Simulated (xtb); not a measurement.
xtb input:

```bash
xtb mol.xyz --gfn 2 --ohess tight --chrg -1 --uhf 1
```
mol.xyz:
```
2

Cs    -0.88541115    -0.76614178    -0.88104313
Cl     0.88568011     0.77855866     0.83419634
```

Q: Predict the final energy.

A: -4.94375 Eh (GFN2-xTB).
